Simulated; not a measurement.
Isolated molecules relaxed with PBE0-D4/def2-TZVP; ΔE leaves out vibrations. CCSD(T)/CBS is the MP2 limit (def2-TZVPP, def2-QZVPP) plus CCSD(T) − MP2 in def2-TZVPP, frozen cores. Functionals use def2-TZVPP. B3LYP here is the variant with VWN-RPA as its local correlation; programs differ in this. def2 core potentials past Kr. For Sn outer-core shells are correlated without core-valence functions, which leaves a few kJ/mol of doubt a bond. Each species was taken in one conformer, which may not be the lowest.

Reaction (formal exchange of groups at the Sn–Cl bond): `[CH3][Sn]([CH3])([CH3])[Cl]` + `C=CCN(CC)CC` → `CC[N](CC)[Sn]([CH3])([CH3])[CH3]` + `C=CCCl`

`[CH3][Sn]([CH3])([CH3])[Cl]`:

Z-matrix (Å, degrees):
```
C
Sn 1 2.133
H 1 1.090 2 109.6
H 1 1.090 2 109.6 3 119.6
H 1 1.091 2 110.3 3 -120.2
C 2 2.133 1 113.6 3 54.2
C 2 2.133 1 113.6 3 -173.9
Cl 2 2.359 1 104.9 3 -59.8
H 6 1.091 2 110.3 1 65.9
H 6 1.090 2 109.6 1 -173.9
H 6 1.090 2 109.6 1 -54.3
H 7 1.091 2 110.3 1 -66.4
H 7 1.090 2 109.6 1 173.5
H 7 1.090 2 109.6 1 53.9
```

`C=CCN(CC)CC`:

Cartesian coordinates in Å:
```
C -1.242 -2.658 -1.123
C -0.328 -2.097 -0.344
C -0.520 -0.822 0.408
N 0.563 0.115 0.185
C 0.556 1.220 1.124
C 1.014 0.821 2.515
C 0.689 0.536 -1.201
C -0.456 1.368 -1.769
H -2.210 -2.192 -1.282
H -1.062 -3.603 -1.623
H 0.640 -2.575 -0.209
H -1.513 -0.399 0.172
H -0.536 -1.059 1.476
H -0.434 1.705 1.189
H 1.242 1.978 0.735
H 2.001 0.357 2.471
H 1.070 1.701 3.160
H 0.329 0.116 2.990
H 1.624 1.100 -1.283
H 0.814 -0.363 -1.811
H -0.239 1.642 -2.804
H -1.399 0.816 -1.767
H -0.604 2.293 -1.206
```

`CC[N](CC)[Sn]([CH3])([CH3])[CH3]`:

```xyz
28

C     1.783    0.518    2.073
C     1.311   -0.778    1.440
N     0.813   -0.582    0.095
C     0.866   -1.768   -0.733
C     0.934   -1.434   -2.211
Sn   -0.862    0.604   -0.099
C    -0.230    2.434   -1.008
C    -2.318   -0.413   -1.308
C    -1.718    0.947    1.842
H     2.557    0.979    1.456
H     2.189    0.336    3.071
H     0.968    1.239    2.184
H     0.586   -1.271    2.115
H     2.167   -1.464    1.385
H     0.030   -2.472   -0.555
H     1.773   -2.326   -0.465
H     0.045   -0.895   -2.550
H     1.805   -0.808   -2.416
H     1.006   -2.345   -2.812
H     0.520    2.914   -0.378
H    -1.070    3.116   -1.143
H     0.217    2.222   -1.980
H    -2.197   -1.494   -1.227
H    -2.227   -0.127   -2.357
H    -3.318   -0.149   -0.960
H    -1.356    1.881    2.273
H    -2.804    1.005    1.749
H    -1.471    0.129    2.520
```

`C=CCCl`:

```xyz
9

C    -1.402    0.185    0.126
C    -0.145    0.102    0.535
C     0.973   -0.319   -0.344
Cl    2.204    0.980   -0.485
H    -2.199    0.478    0.800
H    -1.681   -0.038   -0.900
H     0.117    0.341    1.561
H     0.630   -0.546   -1.352
H     1.503   -1.183    0.060
```

| level | ΔE (kcal/mol) | difference from CCSD(T)/CBS |
| --- | --- | --- |
| PBE0-D4 | 31.0 | 2.6 |
| B3LYP-D4 | 29.9 | 1.5 |
| ωB97X-V | 31.1 | 2.7 |
| ωB97M-V | 30.7 | 2.3 |
| B2PLYP | 31.0 | 2.6 |
| PBE | 30.5 | 2.1 |
| PBE0 | 32.4 | 4.0 |
| SCS-MP2/def2-TZVPP | 29.2 | 0.8 |
| CCSD/def2-TZVPP | 30.1 | 1.7 |
| HF/CBS(def2) | 37.0 | 8.6 |
| CCSD(T)/CBS | 28.4 | 0 |

Largest T1 diagnostic among the species: 0.011.

From PBE to PBE0 (25 % exact exchange), in def2-TZVPP and without D4, ΔE moves by +1.9 kcal/mol. In def2-TZVPP, CCSD(T) changes the Hartree–Fock value by −8.3 kcal/mol (the triples alone add −1.3 kcal/mol) and MP2 changes it by −8.3 kcal/mol.

CCSD(T)/CBS has its own doubt, a few kJ/mol and more with outer-core shells, so smaller differences from it don't rank the levels.

Wall-clock times of runs on species here (9 to 28 atoms): PBE0-D4/def2-TZVPP single point (4 runs), 1.6 to 14 s each on 2 to 6 threads, plus one NVIDIA H100 GPU for 3 of the runs; wB97X-V/def2-TZVPP single point (4 runs), 4.4 to 11 s each on 2 to 6 threads, plus one NVIDIA H100 GPU for 3 of the runs; B97M-V/def2-TZVPP single point (3 runs), 4.5 to 16 s each on 2 to 4 threads, plus one NVIDIA H100 GPU for 2 of the runs; MP2/def2-QZVPP single point (4 runs), 11 to 78 s each on 2 to 6 threads, plus one NVIDIA H100 GPU for 3 of the runs; PBE0-D4/def2-TZVP relaxation (4 runs), 13 to 98 s each on 2 to 6 threads, plus one NVIDIA H100 GPU for 3 of the runs; PBE0-D4/def2-TZVP vibrational analysis (2 runs), 64 s to 2.7 min each on 2 to 4 threads, plus one NVIDIA H100 GPU for one of the runs. They ran on AMD EPYC 7R13 or Arm Neoverse V1 (where recorded). Some hosts and some GPUs were shared, and the program was a development build.
